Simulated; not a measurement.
Reactions of CH3ClF2OSi, SMILES `OC(F)(F)[SiH2]Cl`.

Calculated with an electronic-structure code (gas phase, PBE0-D4/def2-TZVP geometries, no zero-point term in ΔE). CCSD(T)/CBS adds triple-zeta CCSD(T) − MP2 to the extrapolated MP2 energy (def2 sets, frozen cores). This one scheme is used for every species. DFT in def2-TZVPP. def2 core potentials past Kr. For Sn outer-core shells are correlated without core-valence functions, which leaves a few kJ/mol of doubt a bond. One conformer a species, not always the lowest.

```tsv
reaction	PBE0-D4 (kJ/mol)	B2PLYP (kJ/mol)	CCSD/CBS(def2) (kJ/mol)	HF/CBS(def2) (kJ/mol)
`OC(F)(F)[SiH2]Cl` + `BN(C)[SiH2][SiH3]` → `BN([SiH2][SiH3])[SiH2]Cl` + `CC(O)(F)F`	-143	-145	-153	-164
`OC(F)(F)[SiH2]Cl` + `O[SiH](O)S[SiH3]` → `O[SiH](O)S[SiH2]Cl` + `OC(F)(F)[SiH3]`	-8	-7	-8	-5
`OC(F)(F)[SiH2]Cl` + `[NH2][SnH2][OH]` → `[OH][SnH2][SiH2]Cl` + `NC(O)(F)F`	-43	-26	-27	-36
`OC(F)(F)[SiH2]Cl` + `CO[SiH](O)F` → `CO[SiH](F)O[SiH2]Cl` + `OC(F)F`	-146	-154	-157	-180
`OC(F)(F)[SiH2]Cl` + `CCNN` → `CCN[SiH2]Cl` + `NC(O)(F)F`	-233	-236	-240	-255
`OC(F)(F)[SiH2]Cl` + `S[SiH](Cl)Cl` → `Cl[SiH2]S[SiH](Cl)Cl` + `OC(F)F`	-104	-95	-99	-97
`OC(F)(F)[SiH2]Cl` + `C[Si](C)([SiH3])Cl` → `C[SiH2]C(O)(F)F` + `C[Si]([SiH3])(Cl)Cl`	-12	-12	-12	-10
`OC(F)(F)[SiH2]Cl` + H₂ → `[SiH3]Cl` + `OC(F)F`	-54	-60	-59	-87
`OC(F)(F)[SiH2]Cl` + `CB[NH][AlH][CH3]` → `[CH3][AlH][NH][SiH2]Cl` + `CBC(O)(F)F`	36	33	30	23
```

Problem. Give the CCSD(T)/CBS values in the same order. (An estimate is asked.)

Solution. Computed: -151, -8, -25, -154, -238, -100, -12, -53, 32 kJ/mol.

Largest T1 diagnostic: 0.013, for `[NH2][SnH2][OH]`.

Wall-clock times of runs on species here (2 to 15 atoms): PBE0-D4/def2-TZVPP single point (25 runs), 0.05 to 15 s each on 2 to 4 threads, plus one NVIDIA H100 GPU for 4 of the runs; CCSD(T)/def2-TZVPP single point (25 runs), 0.1 s to 18 min each on 2 to 4 threads, plus one NVIDIA H100 GPU for 5 of the runs. They ran on various AMD EPYC, Arm Neoverse and Intel Xeon processors (where recorded). Some hosts and some GPUs were shared with other jobs. The program was a development build.
